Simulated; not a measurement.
Reactions of C₂H₅Ga, SMILES `C=[CH][GaH2]`.

Computed with an electronic-structure code on PBE0-D4/def2-TZVP structures; ΔE is electronic, products minus reactants. CCSD(T)/CBS adds triple-zeta CCSD(T) − MP2 to the extrapolated MP2 energy (def2 sets, frozen cores). This one scheme is used for every species. Functionals use def2-TZVPP. def2 core potentials past Kr. For As, Ga, Sn outer-core shells are correlated without core-valence functions, which leaves a few kJ/mol of doubt a bond. Scalar relativity is left out up to krypton. Each species was taken in one conformer, which may not be the lowest. Close contacts that the SMILES don't draw, and that count in the energies: O···B 1.76 Å in `BC(C)CO`; O···Ga 2.13 Å in `B[CH]([GaH2])CO`.

```
                                                              reaction  ωB97M-V (kJ/mol)
                            `C=[CH][GaH2]` + H–F → `[F][GaH2]` + `C=C`              -105
                `C=[CH][GaH2]` + `CS[AsH2]` → `[GaH2][AsH2]` + `C=CSC`               -19
`C=[CH][GaH2]` + `C#C[SiH2]C[SiH3]` → `C#C[SiH2][GaH2]` + `C=CC[SiH3]`                27
                         `C=[CH][GaH2]` + `BN` → `B[NH][GaH2]` + `C=C`               -41
                          `C=[CH][GaH2]` + NH₃ → `[NH2][GaH2]` + `C=C`               -55
    `C=[CH][GaH2]` + `C[S][SnH2][CH3]` → `[CH3][SnH2][GaH2]` + `C=CSC`                35
               `C=[CH][GaH2]` + `BC(C)CO` → `B[CH]([GaH2])CO` + `C=CC`               -83
```

(1) Give the CCSD(T)/CBS values in the same order. (Estimate.)

Largest T1 diagnostic: 0.014, for `[F][GaH2]`.

## Answers

(1) The calculation gave: -94, -17, 29, -45, -56, 41, -87 kJ/mol.

Wall times of runs on species here (2 to 14 atoms): PBE0-D4/def2-TZVPP single point (19 runs), 0.15 to 6 s each on 2 to 4 threads, plus one NVIDIA H100 GPU for one of the runs; PBE0-D4/def2-TZVP vibrational analysis (16 runs), 1.2 s to 4.2 min each on 2 to 4 threads. They ran on various AMD EPYC and Arm Neoverse processors (where recorded). Some hosts and some GPUs were shared, so the times are rough. The program was a development build.
